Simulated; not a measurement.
Results of a calculation; reference values are marked as such.
Ts, configuration [Rn] 5f14 6d9 7s2 7p6 (a chosen configuration; the ground configuration is not known).

Level of theory: Dirac Kohn-Sham, LDA (Slater exchange, Perdew-Wang correlation), spin-unpolarised, spherical densities, finite nucleus; open shells fill j = l - 1/2 first; Fermi nuclear charge, rms radius 6.13 fm (estimated from 0.836 A^(1/3) + 0.57 fm) (a radial shooting solver on a logarithmic mesh with Libxc functionals).

Energy parts (hartree):
| part | energy |
|---|---|
| total | -53499.5969 |
| kinetic | 80707.2638 |
| electron-nucleus | -152160.1409 |
| Hartree | 18697.6044 |
| exchange-correlation | -744.3242 |

Orbitals (lengths in bohr, moments of r in powers of bohr):
orbital,occ.,eigenvalue (hartree),<r>,<r^4>
1s1/2,2,-7939.686,0.008997,4.676e-08
2s1/2,2,-1650.544,0.03682,5.399e-06
2p1/2,2,-1617.611,0.02802,2.689e-06
2p3/2,4,-1102.753,0.04238,9.596e-06
3s1/2,2,-447.3628,0.09845,0.0001976
3p1/2,2,-429.3591,0.09032,0.0001554
3p3/2,4,-303.8911,0.1159,0.0003870
3d3/2,4,-273.7500,0.09852,0.0002302
3d5/2,6,-253.6249,0.1053,0.0002868
4s1/2,2,-131.1014,0.2114,0.003693
4p1/2,2,-121.8489,0.2061,0.003481
4p3/2,4,-85.55436,0.2523,0.007571
4d3/2,4,-70.74425,0.2431,0.007040
4d5/2,6,-65.19678,0.2550,0.008406
4f5/2,6,-45.82000,0.2337,0.006621
4f7/2,8,-44.16342,0.2392,0.007187
5s1/2,2,-35.98203,0.4148,0.05154
5p1/2,2,-31.67303,0.4188,0.05479
5p3/2,4,-20.88952,0.5072,0.1169
5d3/2,4,-14.51125,0.5307,0.1476
5d5/2,6,-13.04005,0.5557,0.1771
6s1/2,2,-7.63060,0.8241,0.7893
6p1/2,2,-5.95383,0.8656,0.9825
5f5/2,6,-5.39926,0.6197,0.3137
5f7/2,8,-5.06209,0.6342,0.3444
6p3/2,4,-3.41658,1.076,2.370
6d3/2,4,-1.37991,1.292,5.461
6d5/2,5,-1.14119,1.375,7.102
7s1/2,2,-0.95948,1.851,21.43
7p1/2,2,-0.52343,2.142,41.54
7p3/2,4,-0.20867,3.004,174.0

The highest occupied level is 7p3/2 at -5.678 eV. The electron density at the nucleus is 5.524e+07 e/bohr^3. Summed over all electrons, <r^2> = 99.96 bohr^2, which gives a Langevin (diamagnetic) susceptibility term of -79.2 x 10^-6 cm^3/mol.

Run time: the run behind this needed 0.31 s of wall time on one thread (processor not recorded).
